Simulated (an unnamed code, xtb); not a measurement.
One start, two levels: FH5O2Si2 (intended: SMILES O[SiH2][Si@H](O)F), torsions set: O1-Si2-Si3-F5 = 180 deg, H6-O1-Si2-Si3 = -60 deg, Si2-Si3-O4-H10 = 0 deg.

```xyz
10

O      1.0133     0.8532     1.6327
Si     0.9449     0.6236    -0.0667
Si    -0.9539    -0.4242    -0.6037
O     -1.0129    -1.9478     0.1844
F     -1.0190    -0.6488    -2.2737
H      0.2173     1.4036     1.8428
H      2.0918    -0.1875    -0.5019
H      0.9853     1.9302    -0.7397
H     -2.0979     0.3937    -0.1746
H     -0.1691    -1.9961     0.7005
```
Charge 0, spin multiplicity 1.

With GFN2-xTB in xtb 6.7.1 the first stationary point (minimum) lies 16.7 kcal/mol below the start; the intended bonds are there; point group C1.

What does PBE0/def2-TZVP, restricted in the unnamed code give from the same start?

The same connectivity: the first stationary point (minimum) lies 12.5 kcal/mol below the start; the intended bonds are there; point group C1.
Bond lengths (Å): O1–Si2 1.654, O1–H6 0.958, Si2–Si3 2.360, Si2–H7 1.486, Si2–H8 1.492, Si3–O4 1.637, Si3–F5 1.605, Si3–H9 1.483, O4–H10 0.958; angles (°): Si2–O1–H6 118.1, O1–Si2–Si3 112.3, O1–Si2–H7 105.3, O1–Si2–H8 111.6, Si3–Si2–H7 109.7, Si3–Si2–H8 109.2, H7–Si2–H8 108.7, Si2–Si3–O4 113.2, Si2–Si3–F5 106.3, Si2–Si3–H9 115.2, O4–Si3–F5 110.4, O4–Si3–H9 104.6, F5–Si3–H9 107.1, Si3–O4–H10 118.8. PBE0: Another start of this set ends 1.22 kcal/mol lower at this level (same bonds; that end against this one: sorted bond angles differing by up to 12°; F–Si–Si–O torsions 100° against 180°; C1). Bonds are judged by distance (1.2 times the sum of covalent radii, 1.32 for bridging hydrogen, 1.5 where pieces are held stiffly; atoms across a flat four-ring of two O, N, S or halogen bridges, and doubly bridged s-block atoms, are not joined).
